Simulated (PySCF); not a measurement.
## Structure elucidation problem

The spectra below were simulated for a compound C$_{6}$H$_{11}$NOSi.

$^{1}$H NMR (400 MHz, computed): δ 7.71 (d, 1H), 7.43 (d, 1H), 7.38 (m, 1H), 6.61 (d, 1H), 5.02 (m, 1H), 0.19 (d, 6H).

$^{13}$C{$^{1}$H} NMR (computed): δ 177.6 (C), 168.8 (CH), 149.7 (CH2), 141.0 (CH), -0.6 (CH3, 2C).

[PySCF 2.14: σ from GIAO-PBE0/pcSseg-1; geometry from GFN2-xTB; non-relativistic Hamiltonian; gas phase; single conformer; fast rotation and ring inversion assumed for equivalent nuclei]

References, each an isolated molecule treated in the same way: TMS for $^{1}$H, $^{13}$C.

Which of these isomers gave the spectra?
A. CCCc1cnoc1[SiH3]
B. CCO[Si@H]1C[C@H](C#N)C1
C. CO[SiH2]/C=C/CCC#N
D. C[SiH2]OC/C=C/CC#N
E. C=NC(=O)/C=C\[SiH](C)C
F. NCCC1=C[SiH2]C=CO1

## Answers

E. 

Rings plus π bonds: 3 (no ring in the answer). 5 carbon signals for 6 carbons: some carbons are equivalent by symmetry or fast rotation. Carbon types of the structure: 1 × C, 2 × CH, 1 × CH2, 2 × CH3, leaving 1 H on heteroatoms. δC 177.6: amide carbonyl carbon; lone-pair donation from the attached heteroatom keeps it upfield of a ketone carbonyl. δC 168.8: β carbon of a C=C–C=O unit; conjugation with the carbonyl draws π density from the β position. δC 149.7: C=N carbon. δC 141.0: α carbon of a C=C–C=O unit; an sp2 carbon of a C=C bond. δC -0.6: methyl carbon bonded to Si; an electropositive neighbour leaves it electron-rich and shielded.

The others: NCCC1=C[SiH2]C=CO1 would give 6 carbon signals, not 5; CCCc1cnoc1[SiH3] would give 6 carbon signals, not 5; C[SiH2]OC/C=C/CC#N would give 6 carbon signals, not 5; CO[SiH2]/C=C/CCC#N would give 6 carbon signals, not 5; CCO[Si@H]1C[C@H](C#N)C1 has carbons computed at 130.4, 63.9, 29.1, 20.6, 14.8, with a different DEPT pattern.

Shifts are as computed. Against solution values, carbons near 30 ppm lie about +3 ppm off and those near 130 ppm about +5 ppm. Of 1211 compounds with measured shifts, 218 miss one by over three times the rms of a fit or turn the order of signals round; such compounds aren't used in these exercises. Multiplicities follow the n + 1 count of equivalent neighbours, as no J values were calculated; m marks all less simple cases, F and P coupling included.

Cost: 6 timed runs behind this (PBE0/pcSseg-1 NMR shielding; inputs of 20 atoms) took 23 to 82 s of wall time each (median 60 s), on one thread of various AMD EPYC, Arm Neoverse and Intel Xeon processors. The hosts were shared with other jobs.
